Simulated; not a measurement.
Results of a calculation; reference values are marked as such.
Removal energies from the curium ion Cm3+, [Rn] 5f7, by Delta-SCF beside the eigenvalue of the level emptied. Code: a radial shooting solver on a logarithmic mesh with Libxc functionals. Model: scalar-relativistic Kohn-Sham, r2SCAN, spin-polarised, spherical densities, finite nucleus; meta-GGA in the generalised Kohn-Sham scheme; Fermi nuclear charge, rms radius of each element as measured or else 0.836 A^(1/3) + 0.57 fm. Open shells are filled with parallel spins first.

\begin{tabular}{lrrr}
removed from & final configuration & Delta-SCF (eV) & -eigenvalue (eV) \\ \hline
5f & [Rn] 5f6 & 40.214 & 32.556 \\
6p & [Hg] 5f7 6p5 & 54.169 & 48.374 \\
6s & [Xe] 4f14 5d10 5f7 6s1 6p6 & 84.573 & 78.119 \\
5d & [Xe] 4f14 5d9 5f7 6s2 6p6 & 152.13 & 143.50 \\
\end{tabular}

Cost: 5 timed runs behind this took 0.22 to 0.28 s of wall time each (median 0.23 s), on one thread (processor not recorded).
